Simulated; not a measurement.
The numbers below are computed, except where a source is named.
Po V, 80 electrons, occupied as [Xe] 4f14 5d10 6s1.5 7s0.5 (fractional occupations, a model configuration). Code: a radial shooting solver on a logarithmic mesh with Libxc functionals. Model: scalar-relativistic Kohn-Sham, MS2 meta-GGA, spin-polarised, spherical densities, finite nucleus; open shells are filled with parallel spins first (spin-orbit coupling, left out, can overturn this in heavy ions); meta-GGA in the generalised Kohn-Sham scheme; Fermi nuclear charge, rms radius 5.5628 fm.

Normalised radial functions P(r) = r R(r), r in bohr:

r	6s up	7s up
0.001785	0.0634	0.0329
0.002862	0.0821	0.0426
0.004588	0.0979	0.0508
0.007297	0.1000	0.0519
0.0117	0.0700	0.0364
0.01875	-0.0091	-0.0048
0.03007	-0.1174	-0.0610
0.04782	-0.1470	-0.0763
0.07666	0.0292	0.0153
0.1229	0.2207	0.1145
0.197	-0.0521	-0.0279
0.3134	-0.2975	-0.1529
0.5024	0.2744	0.1469
0.8055	0.3109	0.1370
1.291	-0.6326	-0.3395
2.07	-0.7876	-0.0768
3.293	-0.2297	0.6046
5.279	-0.0143	0.3631
8.463	-0.0001	0.0270

6s up: eigenvalue -55.942 eV, 5 radial nodes at r = 0.0180, 0.0727, 0.187, 0.419, 0.953 bohr, <r> = 1.87 bohr, 90 % of the charge inside 2.65 bohr. 7s up: eigenvalue -24.954 eV, 6 radial nodes at r = 0.0180, 0.0726, 0.187, 0.416, 0.922, 2.17 bohr, <r> = 3.78 bohr, 90 % of the charge inside 5.23 bohr.

Time and hardware: the run behind this needed 0.48 s on one thread (processor not recorded).
